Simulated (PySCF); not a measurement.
B(SMe2)Cl3, C2H6BCl3S.
Bonds: B1–S2, B1–Cl11, B1–Cl12, B1–Cl13, S2–C3, S2–C4. Hydrogens: H5, H6, H7 on C3; H8, H9, H10 on C4.

Theory: PySCF 2.14.0, PBE0-D3(BJ)/def2-SVP geometry optimisation, gas phase.

Some entries are withheld. Bonds in one row agree within 0.01 Å.

| coordinate | value |
| --- | --- |
| B1–S2 | ? |
| B1–Cl11, B1–Cl12, B1–Cl13 | ? |
| S2–C3, S2–C4 | ? |
| C3–H5 and 5 like bonds | 1.098 Å |
| S2–B1–Cl11 | 102.8° |
| S2–B1–Cl13 | 107.6° |
| Cl11–B1–Cl12 | ? |
| Cl11–B1–Cl13 | ? |
| B1–S2–C3 | ? |
| C3–S2–C4 | ? |

Task: Fill in the missing values.

Result: 
- B1–S2 = 2.017 Å (ends: boron bonded to 3 Cl and S; sulfur bonded to B and 2 C); 0.13 Å above the sum of covalent radii, 1.89 Å.
- B1–Cl11, B1–Cl12, B1–Cl13 = 1.822 Å (ends: boron bonded to 3 Cl and S; chlorine bonded to B); 0.04 Å below the sum of covalent radii, 1.86 Å.
- S2–C3, S2–C4 = 1.798 Å (ends: sulfur bonded to B and 2 C; carbon bonded to S and 3 H); 0.01 Å below the sum of covalent radii, 1.81 Å.
- Cl11–B1–Cl12 = 114.9°, at the boron bonded to 3 Cl and S; the outer atoms are 3.068 Å apart.
- Cl11–B1–Cl13 = 113.6°, at the boron bonded to 3 Cl and S; the outer atoms are 3.051 Å apart.
- B1–S2–C3 = 103.0°, at the sulfur bonded to B and 2 C; the outer atoms are 2.988 Å apart.
- C3–S2–C4 = 101.7°, at the sulfur bonded to B and 2 C; the outer atoms are 2.788 Å apart.

Radii are Cordero's, carbon taken as 0.76, 0.73 or 0.69 Å for four, three, and two or fewer neighbours.

No PBE0-D3(BJ)/def2-SVP frequencies stand behind this structure, so it isn't proved a minimum.

The PBE0-D3(BJ)/def2-SVP geometry optimisation behind this (13 atoms in its input) took 70 s on one thread of Arm Neoverse V1, with a peak memory of 0.56 GiB. The host was shared with other jobs, which can slow a run.
